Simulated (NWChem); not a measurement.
# BNH5F; SMILES of its parts FB.N

```xyz
8

B     -0.6637     0.2555     0.0000
H     -1.3048     0.1719     1.0286
H     -1.3048     0.1719    -1.0286
F      0.3279     1.2351     0.0000
N      0.2376    -1.1835     0.0000
H      0.8395    -1.2230    -0.8242
H     -0.3651    -2.0071     0.0000
H      0.8395    -1.2230     0.8242
```
Atoms are numbered in this order, from 1.

Program: NWChem. Pople sets run with spherical d functions. Geometry: optimised at B3LYP/6-31G* (spherical d). LC-ωPBE (HJS hole) with 6-31G*; x = 1 − exp(−ω/0.25 bohr⁻¹) is a scale chosen for this fit.

```
row           x  −ε(HOMO) (eV)
--------  -----  -------------
ω = 0.15  0.451           7.61
ω = 0.30  0.699           9.18
ω = 0.50  0.865       withheld
ω = 0.60  0.909          10.88
ω = 0.80  0.959          11.39
```

Problem. Fit a straight line of the last column on the one before it, predict the withheld value, and compare with the run.

Solution. 
1. Means of the 4 shown rows: x = 0.7545, y = 9.765. Slope Σ(x − x̄)(y − ȳ)/Σ(x − x̄)² = 1.191/0.1609 = 7.403; intercept 4.179.
2. The shown rows scatter about the line by 0.114 (root mean square); the largest residual is -0.17, at ω = 0.30.
3. At x = 0.865 (ω = 0.50; inside the shown range) the line gives 10.58.
4. The run gives 10.48, -0.10 from the line, 0.9 times the scatter.
